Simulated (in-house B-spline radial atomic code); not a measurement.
Radial electron density of the moscovium ion Mc²⁺, [Rn] 5f14 6d10 7s2 7p1. Computed with an all-electron radial atomic-structure program (B-spline basis): scalar-relativistic (X2C) PBE, spin-polarised, spherical fractional occupations, Fermi nucleus of rms radius 6.10357 fm.

One-electron X2C: radii and densities carry no picture-change correction, so inner-shell <1/r> comes out high (for 1s by about 2 % at Z = 33, 5 % at 54, 10 % at 75, 30 % at 118) and <r> low.

Columns: r (bohr), 4πr²n(r) (electrons per bohr), bar.

```
0.000174    32.33 ######
0.000219    41.08 #######
0.000277    51.45 #########
0.000349    63.24 ###########
0.000441    76.95 ##############
0.000556    92.36 #################
0.000702    109.7 ####################
0.000886    128.6 #######################
 0.00112    148.7 ###########################
 0.00141    168.8 ##############################
 0.00178      188 ##################################
 0.00225    204.4 #####################################
 0.00284    215.5 #######################################
 0.00358    219.2 #######################################
 0.00451      214 ######################################
  0.0057    199.6 ####################################
 0.00719    179.5 ################################
 0.00907    160.6 #############################
  0.0114    152.8 ###########################
  0.0144    164.3 #############################
  0.0182    195.5 ###################################
   0.023      231 #########################################
   0.029    245.6 ############################################
  0.0366    226.2 #########################################
  0.0462    194.5 ###################################
  0.0583    193.9 ###################################
  0.0736    229.2 #########################################
  0.0929    240.5 ###########################################
   0.117    196.8 ###################################
   0.148    165.5 ##############################
   0.187    186.5 #################################
   0.236    175.4 ###############################
   0.297    111.5 ####################
   0.375    79.15 ##############
   0.473    82.29 ###############
   0.597    67.22 ############
   0.754    42.93 ########
   0.951    28.75 #####
     1.2    19.76 ####
    1.51    12.17 ##
    1.91    6.324 #
    2.41    2.735 
    3.04   0.9505 
    3.84   0.2584 
    4.85  0.05138 
    6.11 0.006199 
    7.72 0.0003324 
    9.74 6.627e-06
```

On this grid the curve has 5 maxima, near 0.00358, 0.029, 0.0929, 0.187, 0.473 bohr.

The 7s down radial function P(r) = rR(r), positive near the nucleus:

```csv
r (bohr),P
0.000174,0.05106
0.000277,0.06425
0.000441,0.0782
0.000702,0.09251
0.00112,0.1058
0.00178,0.1148
0.00284,0.114
0.00451,0.09474
0.00719,0.04668
0.0114,-0.03054
0.0182,-0.1101
0.029,-0.1106
0.0462,0.03571
0.0736,0.1694
0.117,-0.03921
0.187,-0.2065
0.297,0.2365
0.473,0.03072
0.754,-0.441
1.2,0.3777
1.91,0.8427
3.04,0.3801
4.85,0.04668
7.72,0.0009438
```

Cost: a run of the calculation behind this took 0.45 s of wall time on one thread (processor not recorded).
